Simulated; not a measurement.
Reactions of BH₄PS (`PBS`).

Isolated molecules relaxed with PBE0-D4/def2-TZVP; ΔE leaves out vibrations. CCSD(T)/CBS is the MP2 limit (def2-TZVPP, def2-QZVPP) plus CCSD(T) − MP2 in def2-TZVPP, frozen cores. This one scheme is used for every species. DFT in def2-TZVPP. B3LYP here is the variant with VWN-RPA as its local correlation; programs differ in this. Elements past krypton have def2 core potentials. For Ge, Sb outer-core shells are correlated without core-valence functions, which leaves a few kJ/mol of doubt a bond. Scalar relativity is left out up to krypton. One conformer a species, not always the lowest.

```csv
reaction,CCSD/CBS(def2) (kJ/mol),B3LYP-D4 (kJ/mol),HF/CBS(def2) (kJ/mol),ωB97M-V (kJ/mol),CCSD(T)/CBS(def2) (kJ/mol)
`PBS` + acetylene → `C#CBP` + H₂S,34,28,25,34,35
`PBS` + `[SiH3][O][GeH2][SH]` → `[PH2][GeH2][SH]` + `[SiH3]OBS`,-76,-80,-76,-79,-75
`PBS` + `O[SiH2]O` → `O[SiH2]OP` + `BS`,33,30,8,30,36
`PBS` + `N[SiH](O)F` → `O[SiH](F)NBS` + PH₃,-87,-89,-98,-91,-85
`PBS` + `O[SiH2]S` → `O[SiH](P)S` + `BS`,-3,-3,1,-4,-3
`PBS` + H–F → `FBS` + PH₃,-106,-112,-136,-115,-102
`PBS` + `[SiH3]C[O][SbH2]` → `P[O][SbH2]` + `[SiH3]CBS`,-104,-96,-116,-105,-101
`PBS` + `N[SiH3]` → `[SiH3]NP` + `BS`,34,33,18,31,36
`PBS` + CH₃OH → `COBS` + PH₃,-107,-110,-123,-111,-105
`PBS` + CH₄ → `CBP` + H₂S,86,91,80,88,90
```

Largest T1 diagnostic: 0.017, for `C#CBP`.

Wall times of runs on species here (2 to 11 atoms): PBE0-D4/def2-TZVPP single point (26 runs), 0.15 to 4.9 s each; PBE0-D4/def2-TZVP vibrational analysis (25 runs), 1.2 s to 3.5 min each. They ran on 2 to 4 threads of various AMD EPYC, Arm Neoverse and Intel Xeon processors (where recorded). Some hosts were shared with other jobs. The program was a development build.
